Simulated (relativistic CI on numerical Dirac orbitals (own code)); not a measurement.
## Electric-dipole transitions in Mt6+

These numbers are calculated, not measured: Dirac-Coulomb-Breit CI, orbitals from a KLI potential per configuration, model QED, unscaled Slater integrals (own radial code, finite nucleus).

CI space (outside the closed core [Xe] 4f14 5d10 5f14 6s2): 6p6 6d3, 6p6 6d2 7s, 6p6 6d2 6f, 6p6 6d2 7p, 6p6 6d 7s 7p, 6p5 6d4, 6p6 6d2 6g, 6p6 6d2 7d, 6p6 6d2 8s, 6p6 6d2 8p, 6p6 6d 6f 7s, 6p6 6d2 7f, 6p6 6d 7s2, 6p6 6f 7s2, 6p6 7s2 7p, 6p6 6g 7s2, 6p6 7s2 7d, 6p6 6d 6f2, 6p6 6f2 7s, 6p6 6f3, 6p6 6f2 7p, 6p6 6f2 6g, 6p6 6f2 7d, 6p6 6d 7p2, 6p6 7s 7p2, 6p6 6f 7p2, 6p6 7p3, 6p6 6g 7p2, 6p6 7p2 7d, 6p6 6d 5g2, 6p6 5g2 7s, 6p6 5g2 6f, 6p6 5g2 7p, 6p6 5g2 6g, 6p6 5g2 7d. Double excitations out of closed p, d and f shells are left out; levels of such configurations are missing from the list, as are those of other unlisted configurations, and high levels can miss mixing partners. These lack a partner that the ground configuration has and come out too high: 6p6 6d2 8s, 6p6 6d2 8p, 6p6 6d2 7f.

```tsv
λ vac (Å)	Lower	Upper	A (s⁻¹)	gf	Branching (%)
319.84	6p6 6d3 2G_9/2 [6]	6p6 6d2 6f 2H°_11/2 [171]	2.94e+10	5.41e+00	n/a
321.40	6p6 6d3 4F_7/2 [4]	6p6 6d2 6f 2G°_9/2 [162]	9.28e+09	1.44e+00	n/a
322.58	6p6 6d3 4F_5/2 [2]	6p6 6d2 6f 4G°_7/2 [139]	8.49e+09	1.06e+00	n/a
324.08	6p6 6d3 4F_3/2 [1]	6p6 6d 7s 7p 2F°_5/2 [108]	1.15e+10	1.09e+00	38.4
324.74	6p6 6d3 4F_3/2 [1]	6p6 6d2 6f 4F°_3/2 [107]	1.28e+10	8.07e-01	n/a
325.78	6p6 6d3 4F_5/2 [2]	6p6 6d2 6f 4F°_5/2 [130]	9.02e+09	8.61e-01	n/a
326.36	6p6 6d3 4P_3/2 [3]	6p6 6d2 6f 2D°_5/2 [146]	1.14e+10	1.10e+00	n/a
326.91	6p6 6d3 4F_5/2 [2]	6p6 6d2 6f 2G°_7/2 [125]	8.00e+09	1.03e+00	n/a
327.89	6p6 6d3 2G_9/2 [6]	6p6 6d2 6f 2H°_11/2 [154]	1.53e+10	2.97e+00	n/a
329.02	6p6 6d3 4F_7/2 [4]	6p6 6d2 6f 2G°_7/2 [145]	1.09e+10	1.42e+00	n/a
329.73	6p6 6d3 2G_7/2 [8]	6p6 6d2 6f 2H°_9/2 [186]	3.15e+10	5.14e+00	n/a
330.41	6p6 6d3 2G_9/2 [6]	6p6 6d2 6f 2G°_9/2 [148]	1.27e+10	2.08e+00	n/a
330.83	6p6 6d3 4F_3/2 [1]	6p6 6d2 6f 4F°_5/2 [104]	8.21e+09	8.09e-01	n/a
331.26	6p6 6d3 4F_5/2 [2]	6p6 6d2 6f 4G°_7/2 [120]	6.81e+09	8.97e-01	n/a
331.54	6p6 6d3 4F_5/2 [2]	6p6 6d2 6f 2G°_7/2 [119]	6.68e+09	8.81e-01	n/a
332.20	6p6 6d3 4F_3/2 [1]	6p6 6d 7s 7p 2F°_5/2 [101]	1.41e+10	1.40e+00	53.8
333.45	6p6 6d3 4F_7/2 [4]	6p6 6d2 6f 4G°_9/2 [133]	1.70e+10	2.83e+00	n/a
333.57	6p6 6d3 4F_3/2 [1]	6p6 6d 7s 7p 2D°_3/2 [98]	1.28e+10	8.55e-01	45.9
333.81	6p6 6d3 2G_7/2 [8]	6p6 6d2 6f 2H°_9/2 [176]	8.92e+09	1.49e+00	n/a
334.72	6p6 6d3 4P_5/2 [7]	6p6 6d2 6f 4D°_7/2 [174]	1.32e+10	1.78e+00	n/a
337.46	6p6 6d3 4F_9/2 [9]	6p6 6d2 6f 2H°_9/2 [176]	1.27e+10	2.17e+00	n/a
342.39	6p6 6d3 2H_11/2 [12]	6p6 6d2 6f 2K°_13/2 [191]	9.63e+09	2.37e+00	n/a
349.01	6p6 6d3 4F_9/2 [9]	6p6 6d2 6f 2H°_11/2 [154]	7.05e+09	1.55e+00	n/a
352.69	6p6 6d3 4F_5/2 [2]	6p6 6d2 6f 2G°_7/2 [99]	1.18e+10	1.77e+00	n/a
357.30	6p6 6d3 4P_3/2 [3]	6p6 6d2 6f 4F°_5/2 [104]	9.36e+09	1.07e+00	n/a
361.40	6p6 6d3 4F_7/2 [4]	6p6 6d2 6f 4H°_9/2 [102]	7.84e+09	1.53e+00	n/a
361.40	6p6 6d3 2H_11/2 [12]	6p6 6d2 6f 2H°_11/2 [154]	7.80e+09	1.83e+00	n/a
365.84	6p6 6d3 2G_9/2 [6]	6p6 6d2 6f 4I°_11/2 [100]	7.05e+09	1.70e+00	n/a
516.28	6p6 6d3 4F_9/2 [9]	6p6 6d2 7p 4D°_7/2 [67]	7.54e+09	2.41e+00	48.7
517.21	6p6 6d2 7s 2G_9/2 [31]	6p6 6d 7s 7p 2F°_7/2 [109]	1.32e+10	4.23e+00	77.1
520.43	6p6 6d3 2G_9/2 [18]	6p6 6d2 7p 2G°_9/2 [80]	6.42e+09	2.61e+00	44.6
521.92	6p6 6d3 2G_7/2 [8]	6p6 6d2 7p 2F°_5/2 [64]	6.63e+09	1.63e+00	45.5
527.39	6p6 6d3 2H_11/2 [12]	6p6 6d2 7p 2G°_9/2 [74]	9.92e+09	4.14e+00	53.4
533.78	6p6 6d3 4F_7/2 [4]	6p6 6d2 7p 2F°_5/2 [55]	4.57e+09	1.17e+00	34.6
536.65	6p6 6d3 2G_9/2 [6]	6p6 6d2 7p 2G°_7/2 [56]	6.67e+09	2.30e+00	44.8
586.74	6p6 6d2 7p 4G°_5/2 [35]	6p6 6d2 7d 4H_7/2 [112]	1.27e+10	5.23e+00	92.5
592.40	6p6 6d2 7p 4G°_7/2 [40]	6p6 6d2 7d 4H_9/2 [166]	1.02e+10	5.39e+00	78.4
597.62	6p6 6d2 7p 2G°_9/2 [45]	6p6 6d2 7d 2H_11/2 [196]	1.05e+10	6.75e+00	83.8
650.34	6p6 6d3 2G_9/2 [6]	6p6 6d2 7p 2G°_9/2 [45]	2.71e+09	1.72e+00	58.1
652.77	6p6 6d3 4F_3/2 [1]	6p6 6d2 7p 2D°_3/2 [37]	4.82e+09	1.23e+00	74.6
685.27	6p6 6d2 7s 4F_7/2 [22]	6p6 6d2 7p 4G°_9/2 [62]	6.46e+09	4.55e+00	56.9
687.99	6p6 6d2 7s 4F_9/2 [26]	6p6 6d2 7p 4G°_11/2 [70]	6.91e+09	5.88e+00	77.4
692.29	6p6 6d2 7s 2G_9/2 [31]	6p6 6d2 7p 2H°_11/2 [83]	6.59e+09	5.69e+00	67.1
893.79	6p6 6d2 7p 4G°_9/2 [62]	6p6 6d2 7d 4H_11/2 [181]	6.91e+09	9.93e+00	89.1
897.03	6p6 6d2 7p 2G°_7/2 [56]	6p6 6d2 7d 4H_9/2 [134]	6.50e+09	7.84e+00	80.1
```

Terms are leading LS components. Brackets give the number of a level in order of energy, since labels repeat. The list gives strong lines, with weight on those to low levels, without lines whose two gauges differ by over a factor of 2.5, among the lowest 200 of 2189 levels, so that lines to higher ones, which can be the strongest, are missing. Levels whose partners in the same complex of configurations lie outside the list can be far off, and so can their lines. Rates are taken at the computed energies, electric ones in the length gauge.

At this charge configurations can still be misplaced by up to about 7 % of their energy. Terms inside the open d or f shell come out 10 to 20 % too wide with unscaled integrals. Levels and lines within the n = 5 or 6 shells can be off by up to 10 % or somewhat more, and those that change n by about 2 %, since core polarisation is missing.

LS names give the leading component of a level, which can be under half, so a name can repeat, a term be missing and a line seem to break the LS rules.

Timing: the calculation behind this needed 9.9 s of wall time on one thread of Intel Xeon Platinum 8259CL (Skylake/Cascade Lake). The host was shared, so the time is rough.
